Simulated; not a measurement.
Trial structure: C4H12Si, drawn as C[SiH2]C(C)C.

```xyz
17

C      2.0035    -0.6370    -0.3836
C     -0.7500     0.3584     1.5548
C     -1.5001    -0.6989    -0.6079
C     -0.8376     0.5204     0.0361
Si     0.8708     0.8153    -0.7006
H      2.1164    -0.7908     0.7089
H      2.9978    -0.4301    -0.8296
H      1.5773    -1.5506    -0.8455
H     -0.1543    -0.5401     1.8235
H     -1.7687     0.2503     1.9844
H     -0.2775     1.2549     2.0101
H     -1.5673    -0.5629    -1.7085
H     -0.9228    -1.6233    -0.3923
H     -2.5308    -0.8237    -0.2127
H     -1.4548     1.4170    -0.1881
H      1.4551     2.0223    -0.0979
H      0.7430     1.0186    -2.1511
```
Charge 0, spin multiplicity 1.

Q: What does the optimisation end at, by PBE0/def2-TZVP, restricted?

A: After 6 energy evaluations the energy has fallen by 7.82 kJ/mol and the intended bonds are there. The end point (Cs): minimum.

Final geometry:
```xyz
17

C      2.0525    -0.6338    -0.4021
C     -0.7833     0.3683     1.5621
C     -1.5337    -0.6894    -0.6014
C     -0.8333     0.5051     0.0421
Si     0.8802     0.7993    -0.6960
H      2.2017    -0.8130     0.6653
H      3.0291    -0.4225    -0.8442
H      1.6752    -1.5550    -0.8526
H     -0.2156    -0.5177     1.8632
H     -1.7901     0.2614     1.9796
H     -0.3182     1.2360     2.0371
H     -1.6099    -0.5845    -1.6869
H     -0.9992    -1.6221    -0.3958
H     -2.5487    -0.8078    -0.2075
H     -1.4077     1.4094    -0.2007
H      1.4590     2.0382    -0.0976
H      0.7420     1.0278    -2.1646
```

Another start of this set ends 101.0 kJ/mol lower at this level (C[Si](C)(C)C; Td). Bonds are judged by distance (1.2 times the sum of covalent radii, 1.32 for bridging hydrogen, 1.5 where pieces are held stiffly; atoms across a flat four-ring of two O, N, S or halogen bridges, and doubly bridged s-block atoms, are not joined).
